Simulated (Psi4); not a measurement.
The aim was a calculation of pyrrole (C$_{4}$H$_{5}$N), singlet, geometry from GFN2-xTB with MP2/STO-3G (Psi4).

The Psi4 input:
```
memory 2 GB

molecule {
0 1
H     0.04406567   -0.01076046    4.00874241
N     0.02316783   -0.00565739    2.10762459
C    -0.00197038    2.09281066    0.62904434
C     0.01567405   -2.09615697    0.61760617
C    -0.02588806    1.33647507   -1.84123265
C    -0.01467098   -1.32657090   -1.84850422
H    -0.00102138    3.95243534    1.43386313
H     0.03230706   -3.96007503    1.41225762
H    -0.04887132    2.54351324   -3.46793882
H    -0.02752273   -2.52485848   -3.48177826
}

set basis sto-3g

energy('mp2')
print_variables()
```

Output, abridged:

```
    SCF Algorithm Type (re)set to DF.

   => Loading Basis Set <=

    Name: STO-3G
    Role: ORBITAL
    Keyword: BASIS

         ---------------------------------------------------------
                                   SCF
               by Justin Turney, Rob Parrish, Andy Simmonett
                          and Daniel G. A. Smith
                              RHF Reference
         ---------------------------------------------------------

  ==> Geometry <==

    Molecular point group: c1
    Full point group: C1

    Geometry (in Angstrom), charge = 0, multiplicity = 1:

       Center              X                  Y                   Z               Mass
    ------------   -----------------  -----------------  -----------------  -----------------
         H            0.044049179806    -0.010756433752     4.007242002293     1.007825032230
         N            0.023151339806    -0.005653363752     2.106124182293    14.003074004430
         C           -0.001986870194     2.092814686248     0.627543932293    12.000000000000
         C            0.015657559806    -2.096152943752     0.616105762293    12.000000000000
         C           -0.025904550194     1.336479096248    -1.842733057707    12.000000000000
         C           -0.014687470194    -1.326566873752    -1.850004627707    12.000000000000
         H           -0.001037870194     3.952439366248     1.432362722293     1.007825032230
         H            0.032290569806    -3.960071003752     1.410757212293     1.007825032230
         H           -0.048887810194     2.543517266248    -3.469439227707     1.007825032230
         H           -0.027539220194    -2.524854453752    -3.483278667707     1.007825032230

  Running in c1 symmetry.

  Rotational constants: A =      0.08765  B =      0.08520  C =      0.04320 [cm^-1]
  Rotational constants: A =   2627.61146  B =   2554.30712  C =   1295.22040 [MHz]
  Nuclear repulsion =   85.891844670062724

  Charge       = 0
  Multiplicity = 1
  Electrons    = 36
  Nalpha       = 18
  Nbeta        = 18

  ==> Algorithm <==

  SCF Algorithm Type is DF.
  DIIS enabled.
  MOM disabled.
  Fractional occupation disabled.
  Guess Type is SAD.
  Energy threshold   = 1.00e-08
  Density threshold  = 1.00e-08
  Integral threshold = 1.00e-12

  ==> Primary Basis <==

  Basis Set: STO-3G
    Blend: STO-3G
    Number of shells: 20
    Number of basis functions: 30
    Number of Cartesian functions: 30
    Spherical Harmonics?: true
    Max angular momentum: 1

[...]
  @DF-RHF Final Energy:  -203.99400113961383
    Total Energy =                       -203.9940011396138289
[...]

  //>>>>>>>>>>>>>>>>>>>>>>>>>>>>>>>>>>>//
  //               DFMP2               //
  //<<<<<<<<<<<<<<<<<<<<<<<<<<<<<<<<<<<//

   => Loading Basis Set <=

    Name: (STO-3G AUX)
    Role: RIFIT
    Keyword: DF_BASIS_MP2

	 --------------------------------------------------------
	                          DF-MP2
	      2nd-Order Density-Fitted Moller-Plesset Theory

	        Rob Parrish, Justin Turney, Andy Simmonett,
	           Ed Hohenstein, and C. David Sherrill
	 --------------------------------------------------------

   => Auxiliary Basis Set <=

  Basis Set: (STO-3G AUX)
    Blend: DEF2-SVP-RI
    Number of shells: 110
    Number of basis functions: 310
    Number of Cartesian functions: 350
    Spherical Harmonics?: true
    Max angular momentum: 3

	 --------------------------------------------------------
	                 NBF =    30, NAUX =   310
	 --------------------------------------------------------
	   CLASS    FOCC     OCC    AOCC    AVIR     VIR    FVIR
	   PAIRS       0      18      18      12      12       0
	 --------------------------------------------------------

	-----------------------------------------------------------
	 ==================> DF-MP2 Energies <====================
	-----------------------------------------------------------
	 Reference Energy          =    -203.9940011396138289 [Eh]
	 Singles Energy            =      -0.0000000000000000 [Eh]
	 Same-Spin Energy          =      -0.0511290929108502 [Eh]
	 Opposite-Spin Energy      =      -0.5433025684957310 [Eh]
	 Correlation Energy        =      -0.5944316614065812 [Eh]
	 Total Energy              =    -204.5884328010204172 [Eh]
	-----------------------------------------------------------
	 ================> DF-SCS-MP2 Energies <==================
	-----------------------------------------------------------
	 SCS Same-Spin Scale       =       0.3333333333333333 [-]
	 SCS Opposite-Spin Scale   =       1.2000000000000000 [-]
	 SCS Same-Spin Energy      =      -0.0170430309702834 [Eh]
	 SCS Opposite-Spin Energy  =      -0.6519630821948772 [Eh]
	 SCS Correlation Energy    =      -0.6690061131651606 [Eh]
	 SCS Total Energy          =    -204.6630072527789821 [Eh]
	-----------------------------------------------------------

  Variable Map:
  ----------------------------------------------------------------------------
[...]
  Array Variable Map:
  ----------------------------------------------------------------------------
[...]
[...]
```

Task: Diagnose this run.

Result: Coordinates in bohr were typed where the program reads ångström. The run ends without an error, but with the wrong result: -204.58843 Eh against -206.50966 Eh for the correct input (1205.6 kcal/mol). Signs: nuclear repulsion 85.89 Eh in place of 162.31 Eh; MP2 correlation energy -0.5944 Eh in place of -0.2850 Eh. Mend: convert the coordinates to ångström or declare the unit.
```diff
 0 1
-H     0.04406567   -0.01076046    4.00874241
-N     0.02316783   -0.00565739    2.10762459
-C    -0.00197038    2.09281066    0.62904434
-C     0.01567405   -2.09615697    0.61760617
-C    -0.02588806    1.33647507   -1.84123265
-C    -0.01467098   -1.32657090   -1.84850422
-H    -0.00102138    3.95243534    1.43386313
-H     0.03230706   -3.96007503    1.41225762
-H    -0.04887132    2.54351324   -3.46793882
-H    -0.02752273   -2.52485848   -3.48177826
+  H     0.02331855   -0.00569419    2.12133513
+  N     0.01225989   -0.00299376    1.11530690
+  C    -0.00104268    1.10746771    0.33287593
+  C     0.00829435   -1.10923850    0.32682311
+  C    -0.01369937    0.70723215   -0.97433836
+  C    -0.00776355   -0.70199109   -0.97818631
+  H    -0.00054049    2.09153871    0.75876769
+  H     0.01709616   -2.09558146    0.74733455
+  H    -0.02586159    1.34596924   -1.83515419
+  H    -0.01456440   -1.33609757   -1.84247771
 }
```
